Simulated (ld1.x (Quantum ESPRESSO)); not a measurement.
## bismuth (Bi): TM pseudisation with LDA (PZ), scalar-relativistic reference atom.

- Element: bismuth (Bi)
- Generator: ld1.x (Quantum ESPRESSO) 7.5
- Type: norm-conserving Troullier–Martins (Kleinman–Bylander form)
- Functional: LDA (PZ)
- Relativity: scalar-relativistic
- Frozen core: [Xe] 4f14
- Valence charge: 15
- Reference configuration: 5d10 6s2 6p3
- Partial waves: 6s (bound): rc 1.55 bohr; 6p (bound): rc 2.35 bohr; 5d (bound): rc 1.35 bohr
- Local potential: all-electron potential smoothed inside 1.35 bohr (lloc = -1)
- Core correction: none

All-electron outer shells of the reference configuration (LDA (PZ), scalar-relativistic, ld1.x):

```csv
shell,level (eV),outermost node (bohr),outermost maximum (bohr)
4f,-152.95,–,0.34
5p,-95.96,0.48,0.86
5d,-27.18,0.51,1.03
6s,-14.76,0.98,1.86
6p,-4.77,1.14,2.44
```

Task: Estimate the cutoffs (Ry, on a coarse ladder) from which the occupation-weighted sum of valence levels, in a spherical-Bessel basis at the reference potential, stays within 10 and 1 mRy of its value at 400 Ry.

Result: 70 Ry and 110 Ry.

Task: Does the potential have ghost states?

Result: Ghost states, extra bound levels that the all-electron valence spectrum of the same l lacks: s at -153.2 eV, p at -72.1 eV. A true bound ghost makes a file unfit for plane-wave use.

Its largest configuration-test error is -136 meV (5d9 6s2 6p4). 1 of 9 tests not solved or not reliable. Not counted: 5d9 6s2 6p3 (solver errors, printed error -1822 eV).

Timing: the run behind this took 2 s of wall time on one thread (processor not recorded).
